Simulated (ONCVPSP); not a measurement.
## Cutoff test, Np (Z = 93), ONCV

* Element: neptunium (Np)
* Generator: ONCVPSP 4.0.1
* Type: optimised norm-conserving Vanderbilt (ONCV)
* Functional: PBE
* Relativity: fully relativistic
* Frozen core: [Xe] 4f14 5d10
* Valence charge: 15
* Reference configuration: 5f4 6s2 6p6 (charge +3)
* Partial waves: 6s: rc 2.10 bohr, ncon 3, nbas 7, qcut 5.6 1/bohr, 2 projectors, debl 1.3 Ha; 6p: rc 1.95 bohr, ncon 5, nbas 8, qcut 4.2 1/bohr, 2 projectors, debl 0.8 Ha; d scattering state at 0.21 Ha: rc 2.20 bohr, ncon 4, nbas 9, qcut 4.5 1/bohr, 2 projectors, debl 3.9 Ha; 5f: rc 1.80 bohr, ncon 4, nbas 8, qcut 8 1/bohr, 3 projectors, debl 0.4 Ha
* Local potential: polynomial inside 1.40 bohr (lpopt 5, dvloc0 1 Ha)
* Core correction: polynomial model core, fcfact 0.65

Open shells are filled in proportion to 2j + 1.

In the s channel the program set the typed energies aside and used -2.668, 0.050 Ha. In the p channel the program set the typed energies aside and used -1.622, 0.250 Ha (j = l + 1/2; the other j can differ). In the d channel the program set the typed energies aside and used 0.050, 3.950 Ha (j = l + 1/2; the other j can differ). In the f channel the program set the typed energies aside and used -0.971, 0.250, 0.650 Ha (j = l + 1/2; the other j can differ).

Task: For each optimised wave give the share of its norm inside rc, the residual kinetic energy above qcut (Ha) and the cutoffs (Ha) for errors of 10, 1, 0.1 and 0.01 mHa per electron.

Result:

| wave | norm inside rc | residual KE | 10 mHa | 1 mHa | 0.1 mHa | 0.01 mHa |
| --- | --- | --- | --- | --- | --- | --- |
| 6s | 0.921 | 4.8e-06 | 8.8 | 11.3 | 13.3 | 15.0 |
| s projector 2 | 0.061 | 7.8e-06 | 8.1 | 11.2 | 13.5 | 16.0 |
| 6p j=3/2 | 0.630 | 1.3e-02 | 9.5 | 38.5 | 49.0 | 55.2 |
| p projector 2 j=3/2 | 0.054 | 5.4e-03 | 7.2 | 16.1 | 40.1 | 66.8 |
| 6p j=1/2 | 0.776 | 1.6e-02 | 11.2 | 43.5 | 51.9 | 57.9 |
| p projector 2 j=1/2 | 0.054 | 6.6e-03 | 5.8 | 19.1 | 42.7 | 51.7 |
| d projector 1 j=5/2 | 0.143 | 1.5e-04 | 4.0 | 5.6 | 12.1 | 57.3 |
| d projector 2 j=5/2 | 0.074 | 9.0e-03 | 9.6 | 19.3 | 70.5 | 81.2 |
| d projector 1 j=3/2 | 0.499 | 1.4e-04 | 4.1 | 5.6 | 12.0 | 56.0 |
| d projector 2 j=3/2 | 0.080 | 7.6e-03 | 9.2 | 19.5 | 71.7 | 81.6 |
| 5f j=7/2 | 0.797 | 3.6e-04 | 25.9 | 30.2 | 58.3 | 88.0 |
| f projector 2 j=7/2 | 0.047 | 1.7e-04 | 23.1 | 28.7 | 34.4 | 68.2 |
| f projector 3 j=7/2 | 0.039 | 2.2e-04 | 23.4 | 29.1 | 34.4 | 65.7 |
| 5f j=5/2 | 0.814 | 4.0e-04 | 26.1 | 30.4 | 60.7 | 88.8 |
| f projector 2 j=5/2 | 0.046 | 2.0e-04 | 23.3 | 28.9 | 34.9 | 71.6 |
| f projector 3 j=5/2 | 0.039 | 2.5e-04 | 23.6 | 29.3 | 34.7 | 69.1 |

The occupied waves need 43 Ha and 61 Ha for 1 and 0.1 mHa. Note: ghosts flagged at negative energy: s at -53.9 eV; GHOST(+) flagged for p3/2 at 69.9 eV, p1/2 at 123.8 eV, f7/2 at 200.3 eV, f5/2 at 200.4 eV. A true bound ghost makes a file unfit for plane-wave use. 1 of 4 tests not solved or not reliable.

Time and hardware: the ONCVPSP run behind this took 19 s of wall time on one thread (processor not recorded).
